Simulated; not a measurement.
`CB(Cl)Br` → `Cl[B]Br`• + `[CH3]`•  (homolysis of the B–C bond)

Program: an electronic-structure code. Geometries: PBE0-D4/def2-TZVP. ΔE: electronic, gas phase. CBS: MP2 limit from def2 TZ/QZ plus the TZ coupled-cluster correction, frozen cores. This one scheme is used for every species. Functionals use def2-TZVPP. Open shells (•) are unrestricted, without spin–orbit coupling. For Br outer-core shells are correlated without core-valence functions, which leaves a few kJ/mol of doubt a bond. Scalar relativity is left out up to krypton.

| level | ΔE (kJ/mol) |
| --- | --- |
| ωB97M-V | 467.5 |
| PBE | 440.2 |

Q: What does CCSD(T)/CBS give? (An estimate is asked.)

A: The calculation gave: +457.4 kJ/mol. The listed levels differ from it by 10.1, -17.2 kJ/mol.

Largest T1 diagnostic among the species: 0.013.

In def2-TZVPP, CCSD(T) changes the Hartree–Fock value by +110.2 kJ/mol (the triples alone add +7.9 kJ/mol) and MP2 changes it by +126.4 kJ/mol; breaking electron pairs costs correlation energy, which Hartree–Fock lacks. At CCSD(T), def2-SVP lies −13.4 kJ/mol from the extrapolated value and def2-TZVPP −9.2 kJ/mol: correlation converges slowly with the basis, and small sets miss more of it in the bonded molecule than in its fragments. The D4 term adds +11.0 kJ/mol with B3LYP and +5.8 kJ/mol with PBE0; it sums over pairs of atoms, weighted by their polarisabilities, and B3LYP, whose exchange is more repulsive, gets the larger term.

B3LYP here is the variant with VWN-RPA as its local correlation; programs differ in this.

CCSD(T)/CBS has its own doubt, a few kJ/mol and more with outer-core shells, so smaller differences from it don't rank the levels.

Wall-clock times of runs on species here (3 to 7 atoms): CCSD(T)/def2-SVP single point (3 runs), 0.4 to 7.5 s each; PBE0-D4/def2-TZVP vibrational analysis (3 runs), 3.1 s to 3.1 min each. They ran on 2 to 4 threads of Arm Neoverse V1 (where recorded). Some hosts were shared with other jobs. The program was a development build.
